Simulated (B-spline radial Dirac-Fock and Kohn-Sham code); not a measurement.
# Elastic scattering of 1.72 keV electrons by the free fermium atom

These are calculated numbers from a radial atomic solver; the model is relativistic (Dirac) partial waves in the static field of the Dirac-Fock atom with Furness-McCarthy exchange, without polarisation or absorption potentials.

```csv
θ (°),dσ/dΩ (Å²/sr),Sherman function
0,87.4,0.000
0.5,85.4,0.000
1,79.8,0.000
2,62.3,0.000
4,29.6,0.000
8,7.28,-0.002
12,2.34,-0.005
16,0.978,-0.008
24,0.349,0.013
32,0.178,0.050
45,0.0709,-0.027
60,0.0332,-0.157
75,0.0367,0.169
90,0.0127,0.410
105,0.0101,-0.497
120,0.0498,-0.097
135,0.0253,0.014
150,0.0115,-0.258
165,0.154,-0.044
180,0.268,0.000
```

The total elastic cross section is 2.63 Å², the first transport cross section 0.500 Å² and the second, weighted with (3/2) sin²θ, 0.488 Å². The mean deflection is ⟨1 − cos θ⟩ = 0.190, and 7.9 % of the collisions scatter beyond 90°.

On this grid of angles the cross section has minima near 60°, 105°, 150°, from interference among the few low partial waves with large phase shifts.

Phase shifts modulo π (rad) for κ = −1 to −5: -1.147, -0.305, 0.821, -1.122, 0.356.
